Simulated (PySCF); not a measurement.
Isomers of C6H10O3Si.

All values: PBE0/pcSseg-1 (PySCF) at GFN2-xTB geometries, gas phase, one conformer each.

Task: Rank by the lowest IAO charge on any atom, lowest value first.
A. `[O:1]=[CH:2][CH2:3][C@H:4]1[CH2:5][O:6][CH2:7][C:8](=[O:9])[SiH2:10]1` with O1–C2–C3–C4 19°, C2–C3–C4–C5 -168°, C3–C4–C5–O6 -178°, C4–C5–O6–C7 -84°, C5–O6–C7–C8 60°, O6–C7–C8–O9 165°
B. `[O:1]=[C:2]([OH:3])[CH2:4][SiH2:5][O:6][C@:7]12[CH2:8][C@H:9]1[CH2:10]2` with O1–C2–O3–H 0°, O1–C2–C4–Si5 -86°, C2–C4–Si5–O6 -179°, C4–Si5–O6–C7 179°, Si5–O6–C7–C8 69°
C. `[CH3:1][CH2:2][C@@H:3]1[SiH2:4][C:5](=[O:6])[CH2:7][O:8][C:9]1=[O:10]` with C1–C2–C3–Si4 -169°, C2–C3–Si4–C5 178°, C3–Si4–C5–O6 -159°, Si4–C5–C7–O8 36°, C5–C7–O8–C9 -56°
D. `[CH3:1][C:2](=[O:3])[C@@H:4]1[CH2:5][C@:6]1([SiH3:7])[O:8][CH:9]=[O:10]` with C1–C2–C4–C5 -163°, C5–C6–O8–C9 162°, C6–O8–C9–O10 -1°
E. `[CH3:1][SiH:2]([CH3:3])/[CH:4]=[CH:5]/[C:6](=[O:7])[O:8][CH:9]=[O:10]` with C1–Si2–C4–C5 -120°, C4–C5–C6–O7 0°, C5–C6–O8–C9 180°, C6–O8–C9–O10 0°
F. `[CH3:1][O:2][SiH2:3][CH2:4][C:5](=[C:6]=[O:7])[C:8]([CH3:9])=[O:10]` with C1–O2–Si3–C4 -177°, O2–Si3–C4–C5 -166°, Si3–C4–C5–C6 165°, C4–C5–C8–C9 -174°

Result: E (-0.719 e), F (-0.663 e), B (-0.603 e), D (-0.476 e), C (-0.441 e), A (-0.399 e).

Task: Rank by dipole moment, highest first.
A. `[CH3:1][CH2:2][C@@H:3]1[SiH2:4][C:5](=[O:6])[CH2:7][O:8][C:9]1=[O:10]` with C1–C2–C3–Si4 -169°, C2–C3–Si4–C5 178°, C3–Si4–C5–O6 -159°, Si4–C5–C7–O8 36°, C5–C7–O8–C9 -56°
B. `[O:1]=[CH:2][CH2:3][C@H:4]1[CH2:5][O:6][CH2:7][C:8](=[O:9])[SiH2:10]1` with O1–C2–C3–C4 19°, C2–C3–C4–C5 -168°, C3–C4–C5–O6 -178°, C4–C5–O6–C7 -84°, C5–O6–C7–C8 60°, O6–C7–C8–O9 165°
C. `[O:1]=[C:2]([OH:3])[CH2:4][SiH2:5][O:6][C@:7]12[CH2:8][C@H:9]1[CH2:10]2` with O1–C2–O3–H 0°, O1–C2–C4–Si5 -86°, C2–C4–Si5–O6 -179°, C4–Si5–O6–C7 179°, Si5–O6–C7–C8 69°
D. `[CH3:1][O:2][SiH2:3][CH2:4][C:5](=[C:6]=[O:7])[C:8]([CH3:9])=[O:10]` with C1–O2–Si3–C4 -177°, O2–Si3–C4–C5 -166°, Si3–C4–C5–C6 165°, C4–C5–C8–C9 -174°
E. `[CH3:1][SiH:2]([CH3:3])/[CH:4]=[CH:5]/[C:6](=[O:7])[O:8][CH:9]=[O:10]` with C1–Si2–C4–C5 -120°, C4–C5–C6–O7 0°, C5–C6–O8–C9 180°, C6–O8–C9–O10 0°
F. `[CH3:1][C:2](=[O:3])[C@@H:4]1[CH2:5][C@:6]1([SiH3:7])[O:8][CH:9]=[O:10]` with C1–C2–C4–C5 -163°, C5–C6–O8–C9 162°, C6–O8–C9–O10 -1°

Result: B (5.66 D), E (4.51 D), A (3.06 D), D (2.04 D), C (1.76 D), F (1.33 D).

Task: Rank by the highest IAO charge on any atom, highest value first.
A. `[CH3:1][O:2][SiH2:3][CH2:4][C:5](=[C:6]=[O:7])[C:8]([CH3:9])=[O:10]` with C1–O2–Si3–C4 -177°, O2–Si3–C4–C5 -166°, Si3–C4–C5–C6 165°, C4–C5–C8–C9 -174°
B. `[O:1]=[CH:2][CH2:3][C@H:4]1[CH2:5][O:6][CH2:7][C:8](=[O:9])[SiH2:10]1` with O1–C2–C3–C4 19°, C2–C3–C4–C5 -168°, C3–C4–C5–O6 -178°, C4–C5–O6–C7 -84°, C5–O6–C7–C8 60°, O6–C7–C8–O9 165°
C. `[CH3:1][C:2](=[O:3])[C@@H:4]1[CH2:5][C@:6]1([SiH3:7])[O:8][CH:9]=[O:10]` with C1–C2–C4–C5 -163°, C5–C6–O8–C9 162°, C6–O8–C9–O10 -1°
D. `[CH3:1][SiH:2]([CH3:3])/[CH:4]=[CH:5]/[C:6](=[O:7])[O:8][CH:9]=[O:10]` with C1–Si2–C4–C5 -120°, C4–C5–C6–O7 0°, C5–C6–O8–C9 180°, C6–O8–C9–O10 0°
E. `[O:1]=[C:2]([OH:3])[CH2:4][SiH2:5][O:6][C@:7]12[CH2:8][C@H:9]1[CH2:10]2` with O1–C2–O3–H 0°, O1–C2–C4–Si5 -86°, C2–C4–Si5–O6 -179°, C4–Si5–O6–C7 179°, Si5–O6–C7–C8 69°

Result: E (+1.039 e), A (+1.008 e), D (+0.931 e), B (+0.695 e), C (+0.622 e).

All values together:

```csv
SMILES,μ (D),HOMO (eV),LUMO (eV),lowest IAO charge (e),highest IAO charge (e),lowest Hirshfeld charge (e),highest Hirshfeld charge (e)
CC(=O)[C@@H]1C[C@]1([SiH3])OC=O,1.33,-7.40,-0.76,-0.476 (C),+0.622 (Si),-0.236 (O),+0.273 (Si)
O=CC[C@H]1COCC(=O)[SiH2]1,5.66,-6.18,-1.44,-0.399 (C/O),+0.695 (Si),-0.235 (O),+0.292 (Si)
O=C(O)C[SiH2]O[C@]12C[C@H]1C2,1.76,-6.79,0.04,-0.603 (C),+1.039 (Si),-0.284 (O),+0.415 (Si)
CC[C@@H]1[SiH2]C(=O)COC1=O,3.06,-7.22,-1.80,-0.441 (C),+0.695 (Si),-0.244 (O),+0.344 (Si)
CO[SiH2]CC(=C=O)C(C)=O,2.04,-7.39,-1.67,-0.663 (O),+1.008 (Si),-0.241 (O),+0.349 (Si)
C[SiH](C)/C=C/C(=O)OC=O,4.51,-7.90,-2.19,-0.719 (C),+0.931 (Si),-0.225 (O),+0.390 (Si)
```

Conformers: `[CH3:1][C:2](=[O:3])[C@@H:4]1[CH2:5][C@:6]1([SiH3:7])[O:8][CH:9]=[O:10]` with C1–C2–C4–C5 -163°, C5–C6–O8–C9 162°, C6–O8–C9–O10 -1°; `[O:1]=[CH:2][CH2:3][C@H:4]1[CH2:5][O:6][CH2:7][C:8](=[O:9])[SiH2:10]1` with O1–C2–C3–C4 19°, C2–C3–C4–C5 -168°, C3–C4–C5–O6 -178°, C4–C5–O6–C7 -84°, C5–O6–C7–C8 60°, O6–C7–C8–O9 165°; `[O:1]=[C:2]([OH:3])[CH2:4][SiH2:5][O:6][C@:7]12[CH2:8][C@H:9]1[CH2:10]2` with O1–C2–O3–H 0°, O1–C2–C4–Si5 -86°, C2–C4–Si5–O6 -179°, C4–Si5–O6–C7 179°, Si5–O6–C7–C8 69°; `[CH3:1][CH2:2][C@@H:3]1[SiH2:4][C:5](=[O:6])[CH2:7][O:8][C:9]1=[O:10]` with C1–C2–C3–Si4 -169°, C2–C3–Si4–C5 178°, C3–Si4–C5–O6 -159°, Si4–C5–C7–O8 36°, C5–C7–O8–C9 -56°; `[CH3:1][O:2][SiH2:3][CH2:4][C:5](=[C:6]=[O:7])[C:8]([CH3:9])=[O:10]` with C1–O2–Si3–C4 -177°, O2–Si3–C4–C5 -166°, Si3–C4–C5–C6 165°, C4–C5–C8–C9 -174°; `[CH3:1][SiH:2]([CH3:3])/[CH:4]=[CH:5]/[C:6](=[O:7])[O:8][CH:9]=[O:10]` with C1–Si2–C4–C5 -120°, C4–C5–C6–O7 0°, C5–C6–O8–C9 180°, C6–O8–C9–O10 0°.

Cost: 6 timed runs behind this (PBE0/pcSseg-1 NMR shielding; inputs of 20 atoms) took 64 s to 2 min of wall time each (median 97 s), on one thread of various Arm Neoverse and Intel Xeon processors. The hosts were shared with other jobs, which can slow a run.
